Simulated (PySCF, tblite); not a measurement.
Isomers of C6H15PSSi. Calculated harmonic vibrations of the isolated species, GFN2-xTB (tblite), most abundant isotopes, no scaling. This tight-binding method is rough: wavenumbers can miss measured ones by several per cent, in bad cases by 10 to 20. Modes of hydrogen on phosphorus and silicon can be 10 to 20 % off. One conformer each.

Electronic energies: PBE0/pcSseg-1 single points on the GFN2-xTB geometries (PySCF, gas phase).

```json
{"SMILES": "CCP1(=S)CC[SiH2]CC1", "electronic energy, lowest = 0 (kcal/mol)": "9.2"}
{"SMILES": "C[SiH](C)P1CCSCC1", "electronic energy, lowest = 0 (kcal/mol)": "22.2"}
{"SMILES": "CSCP(C[SiH3])C1CC1", "electronic energy, lowest = 0 (kcal/mol)": "67.7"}
{"SMILES": "C[Si]1(C)CC[PH](=S)CC1", "electronic energy, lowest = 0 (kcal/mol)": "0.0"}
```

Q: How do GFN2-xTB zero-point energies change the relative energies?

A: 
```csv
SMILES,ZPE (kcal/mol),of it from modes above 1550 cm⁻¹,electronic (kcal/mol),"with ZPE, lowest = 0 (kcal/mol)",lowest mode (cm⁻¹),rings
C[Si]1(C)CC[PH](=S)CC1,122.7,63.0,0.0,0.0,41,1
CCP1(=S)CC[SiH2]CC1,121.6,61.5,9.2,8.1,55,1
C[SiH](C)P1CCSCC1,121.8,62.9,22.2,21.3,22,1
CSCP(C[SiH3])C1CC1,117.3,61.3,67.7,62.3,26,1
```

The zero-point energies span 5.4 kcal/mol, from `CSCP(C[SiH3])C1CC1` to `C[Si]1(C)CC[PH](=S)CC1`. The order is unchanged.

Q: And how do the electronic energies of GFN2-xTB itself compare?

A: `C[Si]1(C)CC[PH](=S)CC1` 10.4; `CCP1(=S)CC[SiH2]CC1` 0.0; `C[SiH](C)P1CCSCC1` 29.3; `CSCP(C[SiH3])C1CC1` 50.5 kcal/mol, lowest = 0. Against the energies above, taken from the same isomer `C[Si]1(C)CC[PH](=S)CC1`, the largest difference is 27.6 kcal/mol.

Q: What do entropy and thermal enthalpy add at 298.15 K and 1 bar (rigid rotor, harmonic oscillator, one conformer each)?

A: 
```
                SMILES  point group  symmetry number  S (cal/(mol K))  H − H(0) (kcal/mol)  ZPE + H − H(0) − TS (kcal/mol)
C[Si]1(C)CC[PH](=S)CC1           Cs                1            112.4                 8.74                            97.9
   CCP1(=S)CC[SiH2]CC1           C1                1            108.0                 8.29                            97.7
    CSCP(C[SiH3])C1CC1           C1                1            122.4                 9.43                            90.2
```

Not tabulated: `C[SiH](C)P1CCSCC1` (lowest mode only 22 cm⁻¹).

Wall-clock times with 24 atoms in the input, where recorded: PBE0/pcSseg-1 NMR shielding in PySCF (4 runs), 49 s to 2.8 min each. They ran on one thread of Arm Neoverse V2 (where recorded). Each time covers all that its run computed. Some hosts were shared with other jobs.
